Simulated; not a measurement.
Reactions of C2H9NSi2, SMILES `CC1[SiH2]N1[SiH3]`.

Program: an electronic-structure code. Geometries: PBE0-D4/def2-TZVP. ΔE: electronic, gas phase. CCSD(T)/CBS adds triple-zeta CCSD(T) − MP2 to the extrapolated MP2 energy (def2 sets, frozen cores). This one scheme is used for every species, atoms too. Functionals use def2-TZVPP. B3LYP here is the variant with VWN-RPA as its local correlation; programs differ in this. No spin–orbit coupling; open shells (•) take unrestricted orbitals. Spin–orbit coupling would lower the free atoms: a little for C, Si. def2 core potentials past Kr. Bonds to In, Sn are less sure, by a few kJ/mol each and by 10 to 20 or more in all where they break to atoms, as the def2 sets lack core-valence functions. Each species was taken in one conformer, which may not be the lowest.

| reaction | CCSD(T)/CBS(def2) (kcal/mol) |
| --- | --- |
| `CC1[SiH2]N1[SiH3]` + `[OH][In]([OH])[OH]` → `[OH][In]([OH])[O][SiH3]` + `CC1N[SiH2]1` | ? |
| `CC1[SiH2]N1[SiH3]` → 2 C• + 9 H• + N• + 2 Si• | 1168.3 |
| `CC1[SiH2]N1[SiH3]` + `C#CO` → `OC#C[SiH3]` + `CC1N[SiH2]1` | 5.6 |
| `CC1[SiH2]N1[SiH3]` + `N=C=C(O)F` → `OC(F)=C=N[SiH3]` + `CC1N[SiH2]1` | ? |
| `CC1[SiH2]N1[SiH3]` + `[OH][SnH3]` → `[SiH3][O][SnH3]` + `CC1N[SiH2]1` | -9.2 |
| `CC1[SiH2]N1[SiH3]` + `CN[SiH2]F` → `CN([SiH3])[SiH2]F` + `CC1N[SiH2]1` | 4.0 |
| `CC1[SiH2]N1[SiH3]` → `CC1N[SiH2]1` + `[SiH2]` | 72.6 |
| `CC1[SiH2]N1[SiH3]` + H₂S → `[SiH3]S` + `CC1N[SiH2]1` | 3.3 |

Task: Fill in the missing values. (An estimate is asked.)

Result: The calculation gave: `CC1[SiH2]N1[SiH3]` + `[OH][In]([OH])[OH]` → `[OH][In]([OH])[O][SiH3]` + `CC1N[SiH2]1`: -7.9 kcal/mol; `CC1[SiH2]N1[SiH3]` + `N=C=C(O)F` → `OC(F)=C=N[SiH3]` + `CC1N[SiH2]1`: +4.6 kcal/mol.

Largest T1 diagnostic: 0.017, for `[OH][In]([OH])[OH]`.

Wall times of runs on species here (3 to 14 atoms): PBE0-D4/def2-TZVPP single point (15 runs), 0.25 to 4.2 s each; PBE0-D4/def2-TZVP vibrational analysis (12 runs), 0.9 s to 4.6 min each. They ran on 2 to 4 threads of various AMD EPYC, Arm Neoverse and Intel Xeon processors (where recorded). Some hosts were shared, so the times are rough. The program was a development build.
